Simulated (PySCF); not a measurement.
## Gas-phase XPS of `C[C@@H]1OCCC(=O)[C@H]1F`, computed

C₆H₉FO₂.
Structure used (PBE0-D3(BJ)/def2-SVP), in Å, numbered top down from 1:
```
atom  x, y, z in Å
C1     2.363   -0.108   -0.079
C2     0.884    0.026   -0.349
O3     0.405    1.173    0.304
C4    -0.930    1.468   -0.001
C5    -1.862    0.354    0.480
C6    -1.395   -0.967   -0.081
O7    -2.095   -1.741   -0.682
C8     0.091   -1.206    0.126
F9     0.503   -2.311   -0.553
H10    2.748   -1.029   -0.538
H11    2.904    0.754   -0.493
H12    2.545   -0.146    1.005
H13    0.710    0.109   -1.443
H14   -1.171    2.420    0.494
H15   -1.055    1.614   -1.093
H16   -2.905    0.522    0.176
H17   -1.816    0.310    1.582
H18    0.282   -1.347    1.208
```

Level of theory: delta-SCF UKS SCAN, pcX-2 on the ionised atom, pcseg-1 elsewhere, spin-free X2C (PySCF). These are vertical core ionisation energies against the vacuum level, from separate self-consistent calculations with and without the core hole.

Q: What binding energy does each computed site have?

A: 
```tsv
atom(s)	bonded to	level	binding energy (eV)	above the level's lowest (eV)	count
C1	C and 3 H	C 1s	290.97	0.00	1
C2	O, 2 C and H	C 1s	292.63	+1.66	1
O3	2 C	O 1s	538.86	+1.07	1
C4	O, C and 2 H	C 1s	292.71	+1.74	1
C5	2 C and 2 H	C 1s	291.30	+0.33	1
C6	O (double bond) and 2 C	C 1s	293.38	+2.41	1
O7	C (double bond)	O 1s	537.79	0.00	1
C8	F, 2 C and H	C 1s	293.18	+2.21	1
F9	C	F 1s	692.71	0.00	1
```

The listed C 1s values span 2.41 eV, from C1 (bonded to C and 3 H) to C6 (bonded to O (double bond) and 2 C). Summing the Pauling electronegativity differences to the bonded atoms, each weighted by its formal bond order, gives -1.05 for the lowest site and +1.78 for the highest; no listed site has a larger sum than the highest.

The listed O 1s values span 1.07 eV, from O7 (bonded to C (double bond)) to O3 (bonded to 2 C). Summing the Pauling electronegativity differences to the bonded atoms, each weighted by its formal bond order, gives -1.78 for the lowest site and -1.78 for the highest; the sum is the same at every site.

Q: Give the binding energy of F 1s of F9 in hartree and in kJ/mol.

A: 692.71 eV = 25.4566 Eh = 66836 kJ/mol.

Q: What is the longest wavelength that can ionise F 1s of F9 vertically?

A: λ = hc/E = 12398.42 eV Å / 692.71 eV = 17.898 Å.

One conformer (not necessarily the lowest) at the PBE0-D3(BJ)/def2-SVP geometry, without solvent, vibrations or thermal averaging.

The run took 4.6 min on Arm Neoverse N1, one thread, no GPU (shared host), and the process peaked at 0.65 GiB of memory.
